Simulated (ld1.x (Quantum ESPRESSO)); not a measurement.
**lead: PAW pseudisation with PBEsol, scalar-relativistic reference atom.**

Pb, PAW, made with ld1.x (Quantum ESPRESSO) 7.5 (PBEsol, scalar-relativistic). Core [Xe] 4f14, reference 5d10 6s2 6p0 (charge +2). Waves: 6s (bound): rcut 1.30, rcutus 1.75 bohr; 6s channel at 0.05 Ry: rcut 1.30, rcutus 1.75 bohr; 6p (bound, empty): rcut 2.15, rcutus 2.35 bohr; 6p channel at 0.2 Ry: rcut 2.15, rcutus 2.35 bohr; 5d (bound): rcut 1.50, rcutus 1.65 bohr; 5d channel at -1.15 Ry: rcut 1.50, rcutus 1.65 bohr. Local part: all-electron potential smoothed inside 1.65 bohr (lloc = -2). Core correction: Bessel-smoothed model core, default radius (core density twice the valence density). Augmentation charge: PSQ, inside the norm-conserving radii.

All-electron outer shells of the reference configuration (PBEsol, scalar-relativistic, ld1.x):

```tsv
shell	level (eV)	outermost node (bohr)	outermost maximum (bohr)
5p	-102.63	0.49	0.88
5d	-37.88	0.52	1.07
6s	-27.52	1.01	1.93
6p	-17.15	1.18	2.38
```

(1) Does the generator finish with these settings?

## Answers

(1) No. ld1.x (Quantum ESPRESSO) 7.5 stopped with "run_pseudo: Errors in PS-KS equation": the pseudo-atom solver did not find the valence states with the expected number of nodes, which is the usual sign of a ghost state. Before that it printed "Warning: n=1, l=0 expected 0 nodes, found 1".

Time and hardware: the calculation behind this lasted 1.3 s of wall time on one thread (processor not recorded).
